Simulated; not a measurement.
The structure below was handed to an optimiser as a first guess. C2H8GaN (intended: SMILES C[CH2][GaH][NH2]), torsions set: C1-C2-Ga3-N4 = 0 deg, H5-C1-C2-Ga3 = 0 deg, C2-Ga3-N4-H11 = 60 deg.

```xyz
12

C      0.1098     1.3931     0.7202
C      1.1274     0.4427     0.1026
Ga     0.1911    -1.1399    -0.5354
N     -1.6235    -1.3801    -0.3841
H     -0.9087     1.0129     0.6846
H      0.2375     2.3605     0.1628
H      0.4801     1.5929     1.7534
H      1.6573     0.8990    -0.7568
H      1.8678     0.2020     0.8943
H      1.0471    -2.3559    -1.2301
H     -2.2256    -0.6811    -0.8499
H     -1.9602    -2.3460    -0.5616
```
Charge 0, spin multiplicity 1.

The numbers are results of PBE0/def2-TZVP, restricted as run, not measurements.

After 22 energy evaluations the energy has fallen by 14.3 kcal/mol and the intended bonds are there. The end point (Cs): minimum. The set torsions now read 0, 60, 0°.

Final geometry:
```xyz
12

C      0.1163     1.4062     0.7223
C      1.1088     0.3647     0.2178
Ga     0.2991    -1.2281    -0.6189
N     -1.5179    -1.3021    -0.7100
H     -0.5553     0.9911     1.4788
H     -0.5105     1.7922    -0.0863
H      0.6207     2.2651     1.1762
H      1.7948     0.8079    -0.5128
H      1.7507     0.0166     1.0349
H      1.0566    -2.4601    -1.2236
H     -2.1336    -0.5863    -0.3627
H     -2.0295    -2.0670    -1.1157
```

Bonds are judged by distance (1.2 times the sum of covalent radii, 1.32 for bridging hydrogen, 1.5 where pieces are held stiffly; atoms across a flat four-ring of two O, N, S or halogen bridges, and doubly bridged s-block atoms, are not joined).
